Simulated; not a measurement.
Results of a calculation; reference values are marked as such.
Fe I, configuration [Ar] 3d6 4s2. Code: a radial shooting solver on a logarithmic mesh with Libxc functionals. Model: non-relativistic Kohn-Sham, exchange-only LDA, spin-unpolarised, spherical densities, point nucleus.

Local quantities along the radius. ELF = 1/(1 + alpha^2) is the electron localisation function; alpha = (tau - tau_W)/tau_unif compares the Pauli kinetic energy density with that of the uniform gas; s = |grad rho|/(2 (3 pi^2)^(1/3) rho^(4/3)) is the reduced gradient; r v_xc is r times the local exchange-correlation potential (hartree bohr); 4 pi r^2 rho is in e/bohr.

r (bohr),ELF,alpha,s,r v_xc,4 pi r^2 rho
0.005319,1.000,0.01832,0.4034,-0.1090,3.200
0.007095,1.000,0.02075,0.4157,-0.1409,5.191
0.009463,0.999,0.02452,0.4325,-0.1804,8.167
0.01262,0.999,0.03066,0.4557,-0.2279,12.34
0.01683,0.998,0.04134,0.4880,-0.2827,17.66
0.02263,0.996,0.06237,0.5346,-0.3442,23.71
0.03019,0.989,0.1061,0.5978,-0.4040,28.76
0.04026,0.957,0.2110,0.6804,-0.4564,31.08
0.0537,0.809,0.4860,0.7639,-0.4943,29.59
0.07162,0.447,1.113,0.7540,-0.5202,25.86
0.09629,0.278,1.610,0.5099,-0.5634,24.44
0.1284,0.472,1.057,0.3021,-0.6536,28.61
0.1713,0.757,0.5672,0.3513,-0.7633,34.16
0.2285,0.820,0.4680,0.5392,-0.8238,32.20
0.3047,0.566,0.8762,0.7743,-0.7941,21.63
0.4097,0.169,2.214,0.5889,-0.7475,13.42
0.5464,0.440,1.127,0.2175,-0.8468,14.63
0.7288,0.764,0.5557,0.3718,-0.9691,16.44
0.972,0.730,0.6075,0.6332,-0.9634,12.11
1.296,0.443,1.121,0.9290,-0.8390,5.995
1.729,0.182,2.117,1.048,-0.6999,2.610
2.325,0.240,1.779,0.9497,-0.6277,1.400
3.101,0.538,0.9266,1.165,-0.5770,0.8152
4.136,0.748,0.5811,1.845,-0.4827,0.3579
5.516,0.786,0.5213,3.467,-0.3446,0.09764
7.357,0.666,0.7087,7.924,-0.1998,0.01426
9.891,0.280,1.603,24.04,-0.08670,0.0008670

On this mesh the ELF has minima near r = 0.096, 0.41, 2.0 bohr, which separate the shells, and maxima near 0.23 (0.82), 0.84 (0.78), 5.5 (0.79).

Time and hardware: the calculation behind this took 0.08 s on one thread (processor not recorded).
